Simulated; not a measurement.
```yaml
crystal:
  periodic: [false, false, false]
  atoms:
    - {symbol: Cd, position_ang: [0.000586, 0.005388, -0.600221]}
    - {symbol: C, position_ang: [-0.003384, -0.014643, 1.499344]}
    - {symbol: H, position_ang: [0.777895, 0.665765, 1.890544]}
    - {symbol: H, position_ang: [0.197007, -1.038962, 1.869511]}
    - {symbol: H, position_ang: [-0.988986, 0.316407, 1.880653]}
    - {symbol: C, position_ang: [0.005591, 0.026130, -2.682075]}
    - {symbol: N, position_ang: [0.011282, 0.039915, -3.857755]}
basis:
  gaussian: {orbitals: STO-3G}
hamiltonian: {xc: {name: BLYP}}
scf: {lower_state_search: light}
output: {forces: true}
```

```sh
$ dft run in.yaml --threads 4 --pin off --events-out ev --progress --plain --max-ram 3916MiB
```

Shortened log:

```
Functional definition: BLYP
605 factors; integrals over basis functions are off by at most 1.2e-3 eV
mean field evaluation 1: about -150775.8585 eV, gradient 2.1e2 eV
mean field evaluation 2: about -150483.3101 eV, gradient 1.7e2 eV
mean field evaluation 4: about -150846.2059 eV, gradient 9.1e1 eV
mean field evaluation 8: about -150867.1424 eV, gradient 4.3e1 eV
mean field evaluation 16: about -150872.7955 eV, gradient 1.6e-3 eV
mean field -150872.79552340 eV, -5544.4729702313 hartree, gradient 1.5e-5 eV, S^2 0.000000; 0 other end points of the search recorded, 0 dependent functions left out
reference -150872.79575375 eV, -5544.4729786964 hartree; 35, 35 occupied and 10, 10 virtual orbitals, 605 factors
Total energy: -150872.79575375 eV, -5544.4729786964 hartree
Atom 0 at     0.000586     0.005388    -0.600221 Å, force     0.006400     0.013469    -0.851435 eV/Å
Atom 1 at    -0.003384    -0.014643     1.499344 Å, force     0.001207     0.020933    -2.650377 eV/Å
Atom 2 at     0.777895     0.665765     1.890544 Å, force    -0.063912    -0.057013     0.139412 eV/Å
Atom 3 at     0.197007    -1.038962     1.869511 Å, force    -0.017006     0.082135     0.150143 eV/Å
Atom 4 at    -0.988986     0.316407     1.880653 Å, force     0.080186    -0.029029     0.148164 eV/Å
Atom 5 at     0.005591     0.026130    -2.682075 Å, force    -0.028295    -0.086080     7.930277 eV/Å
Atom 6 at     0.011282     0.039915    -3.857755 Å, force     0.021420     0.055585    -4.866183 eV/Å
Dipole moment:    -0.003021    -0.008609     0.765472 e Å
```

Run time 0.65 s (4 threads of Arm Neoverse V2 on a shared host).
